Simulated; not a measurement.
Reactions of `C[N](C)[InH2]`.

Gas-phase electronic energies from the program, PBE0-D4/def2-TZVP geometries. CCSD(T)/CBS is the MP2 limit (def2-TZVPP, def2-QZVPP) plus CCSD(T) − MP2 in def2-TZVPP, frozen cores. This one scheme is used for every species, atoms too. DFT in def2-TZVPP. Open shells (•) are unrestricted, without spin–orbit coupling. Elements past krypton have def2 core potentials. For Ga, In, Se outer-core shells are correlated without core-valence functions, so the limit isn't a true one: a few kJ/mol of doubt a bond, and 10 to 20 or more in all where bonds break to atoms. Scalar relativity is left out up to krypton. Each species was taken in one conformer, which may not be the lowest.

```tsv
reaction	B2PLYP (eV)	ωB97X-V (eV)
`C[N](C)[InH2]` + `[CH3]`• → `C[N](C)[InH]`• + CH₄	-1.60	-1.51
`C[N](C)[InH2]` → `[InH2]`• + `C[N]C`•	2.82	2.93
`C[N](C)[InH2]` + H₂Se → `[SeH][InH2]` + `CNC`	-1.06	-1.07
`C[N](C)[InH2]` + `O[CH2][GaH2]` → `CO[CH2][GaH2]` + `C[NH][InH2]`	0.06	0.05
`C[N](C)[InH2]` + H• → `C[N](C)[InH]`• + H₂	-1.49	-1.30
`C[N](C)[InH2]` + `O[SiH3]` → `[SiH3][O][InH2]` + `CNC`	-0.45	-0.47
`C[N](C)[InH2]` + H• → `[CH2][N](C)[InH2]`• + H₂	-0.93	-0.74
`C[N](C)[InH2]` + `[F][In]([F])[SH]` → `C[S][In]([F])[F]` + `C[NH][InH2]`	-0.10	-0.09
`C[N](C)[InH2]` + `C#CBO` → `C[N](C)[InH][OH]` + `BC#C`	1.15	1.16
`C[N](C)[InH2]` + `[SiH3]`• → `[CH2][N](C)[InH2]`• + SiH₄	-0.35	-0.28
```

Q: Give the CCSD(T)/CBS values in the same order. (Estimate.)

A: Computed: -1.53, 3.16, -1.01, 0.11, -1.41, -0.40, -0.85, -0.09, 1.09, -0.29 eV.

Largest T1 diagnostic: 0.019, for `C[N](C)[InH]`•.

Wall-clock times of runs on species here (2 to 13 atoms): PBE0-D4/def2-TZVPP single point (23 runs), 0.05 to 13 s each on 2 to 4 threads, plus one NVIDIA H100 GPU for one of the runs; PBE0-D4/def2-TZVP vibrational analysis (20 runs), 0.15 s to 2.3 min each on 2 to 4 threads, plus one NVIDIA H100 GPU for one of the runs. They ran on various AMD EPYC, Arm Neoverse and Intel Xeon processors (where recorded). Some hosts and some GPUs were shared, so the times are rough. The program was a development build.
